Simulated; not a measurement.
NiI2(py)2 (C10H10I2N2Ni). Charge 0, multiplicity 1. Geometry PBE-D4/def2-SVP; atoms count from 1.

| atom | x (Å) | y (Å) | z (Å) |
| --- | --- | --- | --- |
| C1 | 1.129 | -0.470 | -1.179 |
| C2 | 1.086 | -0.426 | -2.575 |
| C3 | 0.282 | -1.348 | -3.262 |
| C4 | -0.440 | -2.289 | -2.514 |
| C5 | -0.326 | -2.291 | -1.121 |
| C6 | -1.243 | 0.753 | 0.881 |
| C7 | -1.741 | 2.058 | 0.853 |
| C8 | -0.981 | 3.090 | 1.423 |
| C9 | 0.250 | 2.765 | 2.010 |
| C10 | 0.672 | 1.432 | 2.026 |
| I11 | 1.422 | -3.732 | 1.402 |
| I12 | 0.614 | -1.351 | 3.964 |
| N13 | 0.441 | -1.388 | -0.460 |
| N14 | -0.060 | 0.439 | 1.460 |
| Ni15 | 0.548 | -1.366 | 1.442 |
| H16 | 1.737 | 0.244 | -0.605 |
| H17 | 1.680 | 0.328 | -3.111 |
| H18 | 0.222 | -1.335 | -4.360 |
| H19 | -1.085 | -3.035 | -3.001 |
| H20 | -0.834 | -3.040 | -0.497 |
| H21 | -1.804 | -0.081 | 0.433 |
| H22 | -2.718 | 2.254 | 0.388 |
| H23 | -1.344 | 4.129 | 1.412 |
| H24 | 0.886 | 3.534 | 2.472 |
| H25 | 1.605 | 1.123 | 2.517 |

In the def2 sets I takes a core potential; there is no spin–orbit coupling. Single mean-field runs in def2-TZVP are fitted with def2-universal-jkfit. The restricted singlet is unstable towards broken spin symmetry in Hartree–Fock (as tested in another run); at PBE0-D4/def2-TZVP this wasn't settled. Another isomer (singlet) lies 0.51 eV lower at PBE0-D4/def2-TZVP; other spin states weren't run for this one.

Question: Estimate the Mulliken populations from the PBE0/def2-TZVP orbitals of the program.

Answer: 
```csv
atom,charge (e),d electrons
C1,-0.01,–
C2,-0.09,–
C3,-0.12,–
C4,-0.08,–
C5,-0.04,–
C6,-0.01,–
C7,-0.09,–
C8,-0.12,–
C9,-0.08,–
C10,-0.04,–
I11,-0.38,–
I12,-0.38,–
N13,-0.04,–
N14,-0.04,–
Ni15,-0.01,8.81
H16,0.15,–
H17,0.15,–
H18,0.15,–
H19,0.15,–
H20,0.19,–
H21,0.15,–
H22,0.15,–
H23,0.15,–
H24,0.15,–
H25,0.19,–
```
Mulliken values depend strongly on the basis.

Question: And the Mayer bond orders between heavy atoms (over 0.3)?

Answer: I11–Ni15 0.89 (2.52 Å); I12–Ni15 0.89 (2.52 Å); N13–Ni15 0.58 (1.90 Å); N14–Ni15 0.58 (1.91 Å); C1–C2 1.43 (1.40 Å); C1–N13 1.34 (1.35 Å); C2–C3 1.43 (1.40 Å); C3–C4 1.43 (1.40 Å); C4–C5 1.42 (1.40 Å); C5–N13 1.33 (1.36 Å); C6–C7 1.43 (1.40 Å); C6–N14 1.34 (1.35 Å); C7–C8 1.43 (1.40 Å); C8–C9 1.43 (1.40 Å); C9–C10 1.42 (1.40 Å); C10–N14 1.33 (1.36 Å).
